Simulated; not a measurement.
Reactions of C₂H₉NSi₂ (`C=C[SiH2]N[SiH3]`).

Calculated with an electronic-structure code (gas phase, PBE0-D4/def2-TZVP geometries, no zero-point term in ΔE). CCSD(T)/CBS adds triple-zeta CCSD(T) − MP2 to the extrapolated MP2 energy (def2 sets, frozen cores). This one scheme is used for every species. DFT in def2-TZVPP. def2 core potentials past Kr. For Br, Ga, I, Se, Te outer-core shells are correlated without core-valence functions, which leaves a few kJ/mol of doubt a bond. Scalar relativity is left out up to krypton. Each species was taken in one conformer, which may not be the lowest.

```
                                                                 reaction  ωB97M-V (kJ/mol)  PBE-D4 (kJ/mol)  HF/CBS(def2) (kJ/mol)
                       `C=C[SiH2]N[SiH3]` + HI → `C=C[SiH2]I` + `N[SiH3]`               -26              -34                    -25
                     `C=C[SiH2]N[SiH3]` + HBr → `[SiH3]N[SiH2]Br` + `C=C`              -101              -98                   -110
         `C=C[SiH2]N[SiH3]` + `O=C[TeH]` → `O=C[Te][SiH3]` + `C=C[SiH2]N`                 0              -15                     14
      `C=C[SiH2]N[SiH3]` + `BC[SiH2]S` → `C=C[SiH2][SiH2]S` + `BCN[SiH3]`               163              135                    172
      `C=C[SiH2]N[SiH3]` + `OCO[SiH3]` → `[SiH3]N[SiH2]O[SiH3]` + `C=CCO`              -152             -142                   -161
      `C=C[SiH2]N[SiH3]` + `N#CC[SeH]` → `[SiH3]N[SiH2][SeH]` + `C=CCC#N`               -94              -94                    -94
`C=C[SiH2]N[SiH3]` + `B[CH2][GaH2]` → `B[SiH2]N[SiH3]` + `C=C[CH2][GaH2]`               100               83                    114
                  `C=C[SiH2]N[SiH3]` + `CBO` → `C=COBC` + `[SiH3]N[SiH3]`                79               75                     75
                      `C=C[SiH2]N[SiH3]` + H₂O → `C=C[SiH2]O` + `N[SiH3]`               -30              -26                    -39
    `C=C[SiH2]N[SiH3]` + `OCC[SiH2]O` → `C=C[SiH2][SiH2]O` + `OCCN[SiH3]`               152              124                    152
```

Question: Give the CCSD(T)/CBS values in the same order. (Best estimate.)

Answer: the program gave: -30, -102, -4, 162, -157, -96, 93, 84, -24, 149 kJ/mol.

Largest T1 diagnostic: 0.016, for `O=C[TeH]`.

Wall times of runs on species here (2 to 14 atoms): PBE-D4/def2-TZVPP single point (30 runs), 0.25 to 6 s each on 2 to 4 threads, plus one NVIDIA H100 GPU for one of the runs; B97M-V/def2-TZVPP single point (22 runs), 0.55 to 21 s each on 2 to 4 threads; PBE0-D4/def2-TZVP relaxation (30 runs), 0.8 s to 4 min each on 2 to 4 threads, plus one NVIDIA H100 GPU for one of the runs; PBE0-D4/def2-TZVP vibrational analysis (22 runs), 0.8 s to 5.3 min each on 2 to 4 threads. They ran on various AMD EPYC, Arm Neoverse and Intel Xeon processors (where recorded). Some hosts and some GPUs were shared, and the program was a development build.
